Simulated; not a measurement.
Species: Am90+. Configuration: [He] 2s2 2p1.

Calculated with a radial shooting solver on a logarithmic mesh with Libxc functionals: Dirac Kohn-Sham, BLYP, spin-unpolarised, spherical densities, finite nucleus; open shells fill j = l - 1/2 first; Fermi nuclear charge, rms radius 5.9048 fm.

Energy parts (hartree):
part                       energy
total                 -14264.6653
kinetic                19923.6387
electron-nucleus      -34468.0006
Hartree                  398.1654
exchange-correlation    -118.4688

Orbitals (lengths in bohr, moments of r in powers of bohr; r(90%) holds 90 % of the orbital's charge):
\begin{tabular}{lrrrr}
orbital & occ. & eigenvalue (hartree) & r(90%) & small-component weight \\ \hline
1s1/2 & 2 & -5054.227 & 0.0241 & 1.38e-01 \\
2s1/2 & 2 & -1267.998 & 0.0824 & 3.46e-02 \\
2p1/2 & 1 & -1254.213 & 0.0706 & 3.45e-02 \\
2p3/2 & 0 & -1074.427 & 0.0834 & 2.93e-02 \\
3s1/2 & 0 & -536.0137 & 0.187 & 1.41e-02 \\
3p1/2 & 0 & -531.0257 & 0.176 & 1.41e-02 \\
3p3/2 & 0 & -479.7389 & 0.197 & 1.25e-02 \\
\end{tabular}

The highest occupied level is 2p1/2 at -34129 eV. Summed over all electrons, <r^2> = 0.009238 bohr^2, which gives a Langevin (diamagnetic) susceptibility term of -0.00732 x 10^-6 cm^3/mol. For comparison, the ionisation energy in NIST's Atomic Spectra Database is 34300 eV (theoretical). In exact Kohn-Sham theory the highest level is minus the ionisation energy; the functional's error, spin-orbit coupling or QED terms that a run lacks, the filling of open shells and the uncertainty of a tabulated value can all part the two. The electron density at the nucleus is 7.515e+06 e/bohr^3.

Beside tabulated values, note that spin-unpolarised runs miss the spin-polarisation part of the exchange energy of open shells.

Time and hardware: the run behind this took 0.04 s of wall time on one thread (processor not recorded).
